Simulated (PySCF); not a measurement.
The calculation used PySCF 2.14.0, delta-SCF UKS SCAN, pcX-2 on the ionised atom, pcseg-1 elsewhere, spin-free X2C. Geometries: PBE0-D3(BJ)/def2-SVP; isolated species, one conformer each. Kα1 is taken as the energy difference of the 1s-hole and 2p3/2-hole states at the ground state's geometry. The 2p values add to the ΔSCF energy of one spin-free hole a correction within the shell (spin–orbit coupling, ligand field).

| site | Si 2p3/2 (eV) |
| --- | --- |
| silicon in `C/C=N/[SiH2]O` | 107.27 |
| Si5 in `[CH3:1][CH2:2]/[CH:3]=[CH:4]\[SiH2:5][NH:6][SiH2:7][CH3:8]` | 106.45 |
| Si5 in `[CH3:1]/[CH:2]=[CH:3]/[CH2:4][SiH2:5][SiH2:6][NH:7][CH3:8]` | 105.85 |

What are the Si 1s binding energies, and the Kα1 emission energies that follow?

| site | bonded to | 1s (eV) | 2p3/2 (eV) | Kα1 = 1s − 2p3/2 (eV) |
| --- | --- | --- | --- | --- |
| Si5 in `[CH3:1]/[CH:2]=[CH:3]/[CH2:4][SiH2:5][SiH2:6][NH:7][CH3:8]` | C, 2 H and Si | 1845.57 | 105.85 | 1739.72 |
| Si5 in `[CH3:1][CH2:2]/[CH:3]=[CH:4]\[SiH2:5][NH:6][SiH2:7][CH3:8]` | N, C and 2 H | 1846.35 | 106.45 | 1739.90 |
| silicon in `C/C=N/[SiH2]O` | O, N and 2 H | 1847.27 | 107.27 | 1740.00 |

Ranges: 1s 1.70 eV, 2p3/2 1.42 eV, Kα1 0.28 eV. A straight-line fit of 1s on 2p3/2 has slope 1.19.

Time and hardware: 3 timed runs behind this (inputs of 12 to 23 atoms) needed 32 to 94 s of wall time each, on one thread of AMD EPYC 9R45 (where recorded). Some hosts were shared, so the times are rough.
